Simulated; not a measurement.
Geometry (Å), basis def2-TZVPD:
```xyz
17

C     -0.70739     1.40696    -0.75269
Si     1.05556     1.43159    -0.49865
C      1.76748    -0.32945    -0.28639
Si     0.71023    -1.37927     0.83736
C     -1.03533    -1.48595     0.18596
Si    -1.83150     0.24033    -0.01210
H     -1.15015     2.30110    -1.19076
H      1.81776     2.08496    -1.62650
H      1.65526     2.15203     0.69882
H      1.79697    -0.80932    -1.27019
H      2.79381    -0.27698     0.09039
H      1.30416    -2.75112     1.00277
H      0.70627    -0.80652     2.21615
H     -1.65165    -2.11126     0.83957
H     -1.00131    -1.96395    -0.79861
H     -2.39170     0.48217     1.38085
H     -3.10803     0.05248    -0.79637
```

Output of a run of the program:

```
WARN dft: RAYON_NUM_THREADS=8 ignored (pool sized by the plan → 8); use --threads N
Functional definition: B97M-V
integrals: 0.51 GiB planned
1908 factors; their error is unknown
mean field: 3.73 GiB planned
mean field evaluation 1: about -26907.3954 eV, gradient 7.5e1 eV
mean field evaluation 2: about -26852.6815 eV, gradient 1.3e2 eV
mean field evaluation 4: about -26920.7575 eV, gradient 9.1e0 eV
mean field evaluation 8: about -26921.0126 eV, gradient 4.5e-1 eV
mean field evaluation 16: about -26920.9752 eV, gradient 4.1e-3 eV
mean field -26920.97519774 eV, -989.3275908247 hartree, gradient 4.2e-5 eV, S^2 0.000000; 0 other end points of the search recorded, 0 dependent functions left out
the calculation of the forces begins
reference -26920.97531718 eV, -989.3275952141 hartree; 36, 36 occupied and 303, 303 virtual orbitals, 1908 factors
Total energy: -26920.97531718 eV, -989.3275952141 hartree
Atom 0 at    -0.707391     1.406965    -0.752688 Å, force     0.041655    -0.086454     0.035497 eV/Å
Atom 1 at     1.055562     1.431586    -0.498647 Å, force    -0.211105    -0.289047    -0.020531 eV/Å
Atom 2 at     1.767477    -0.329454    -0.286393 Å, force    -0.095634     0.052432     0.068289 eV/Å
Atom 3 at     0.710231    -1.379266     0.837357 Å, force    -0.119002     0.162640    -0.307923 eV/Å
Atom 4 at    -1.035331    -1.485949     0.185959 Å, force     0.047040     0.111302     0.044244 eV/Å
Atom 5 at    -1.831501     0.240326    -0.012096 Å, force     0.334358    -0.063978    -0.112457 eV/Å
Atom 6 at    -1.150154     2.301095    -1.190755 Å, force     0.025314    -0.046169     0.037167 eV/Å
Atom 7 at     1.817761     2.084961    -1.626503 Å, force     0.050788     0.051934    -0.067862 eV/Å
Atom 8 at     1.655260     2.152033     0.698823 Å, force     0.059904     0.063200     0.100091 eV/Å
Atom 9 at     1.796968    -0.809319    -1.270194 Å, force     0.003939     0.028379     0.074549 eV/Å
Atom 10 at     2.793807    -0.276980     0.090388 Å, force    -0.093231    -0.010073    -0.043828 eV/Å
Atom 11 at     1.304160    -2.751115     1.002768 Å, force     0.042150    -0.090753     0.027910 eV/Å
Atom 12 at     0.706273    -0.806525     2.216154 Å, force     0.002300     0.028484     0.083387 eV/Å
Atom 13 at    -1.651646    -2.111263     0.839572 Å, force     0.056939     0.051890    -0.069136 eV/Å
Atom 14 at    -1.001314    -1.963947    -0.798605 Å, force    -0.001208     0.026255     0.075416 eV/Å
Atom 15 at    -2.391703     0.482175     1.380851 Å, force    -0.055414     0.015617     0.119525 eV/Å
Atom 16 at    -3.108034     0.052479    -0.796368 Å, force    -0.088791    -0.005659    -0.044339 eV/Å
Dipole moment:     0.283672    -0.682985     0.011029 e Å
```

Q: Write an input that produces this run.

A: Several could match; the one computed here: 
Input:
```yaml
crystal:
  periodic: [false, false, false]
  atoms:
    - {symbol: C, position_ang: [-0.70739095, 1.40696469, -0.75268804]}
    - {symbol: Si, position_ang: [1.05556192, 1.43158572, -0.49864700]}
    - {symbol: C, position_ang: [1.76747712, -0.32945434, -0.28639303]}
    - {symbol: Si, position_ang: [0.71023101, -1.37926594, 0.83735708]}
    - {symbol: C, position_ang: [-1.03533119, -1.48594922, 0.18595908]}
    - {symbol: Si, position_ang: [-1.83150066, 0.24032585, -0.01209568]}
    - {symbol: H, position_ang: [-1.15015388, 2.30109546, -1.19075523]}
    - {symbol: H, position_ang: [1.81776143, 2.08496070, -1.62650309]}
    - {symbol: H, position_ang: [1.65525996, 2.15203299, 0.69882349]}
    - {symbol: H, position_ang: [1.79696846, -0.80931939, -1.27019447]}
    - {symbol: H, position_ang: [2.79380735, -0.27697961, 0.09038840]}
    - {symbol: H, position_ang: [1.30415977, -2.75111507, 1.00276753]}
    - {symbol: H, position_ang: [0.70627258, -0.80652486, 2.21615351]}
    - {symbol: H, position_ang: [-1.65164609, -2.11126279, 0.83957246]}
    - {symbol: H, position_ang: [-1.00131418, -1.96394689, -0.79860506]}
    - {symbol: H, position_ang: [-2.39170326, 0.48217487, 1.38085073]}
    - {symbol: H, position_ang: [-3.10803381, 0.05247888, -0.79636791]}
basis:
  gaussian:
    orbitals: def2-TZVPD
hamiltonian:
  xc: {name: B97M-V}
total_charge: -1
output: {forces: true}
```
